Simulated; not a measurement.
Results at the PBE0-D4/def2-TZVP geometry: HOMO–LUMO gap (PBE/def2-TZVPP) 5.17 eV; LUMO energy (ωB97M-V/def2-TZVPP) 2.42 eV; LUMO energy (PBE0/def2-TZVPP) 0.99 eV.

Each molecule was computed in one conformer, which needn't be the lowest.

Task: Which molecule gave them?
A. `CN(C)[NH][Ga]([CH3])[CH3]`
B. `O=C1CCCCO1`
C. `CN(C)N`
D. `NN([SiH3])[SiH3]`

Result: C. The others give `O=C1CCCCO1`: 5.11, 2.01, 0.17; `NN([SiH3])[SiH3]`: 5.14, 1.67, 0.04; `CN(C)[NH][Ga]([CH3])[CH3]`: 4.19, 1.72, 0.10.

Wall-clock times of runs on species here: PBE0-D4/def2-TZVP vibrational analysis (2 runs), 92 s to 2.1 min each. They ran on 2 to 4 threads of AMD EPYC 7R13 or Intel Xeon Platinum 8581C, plus one NVIDIA H100 GPU for one of the runs. Shared hosts and GPUs; development build.
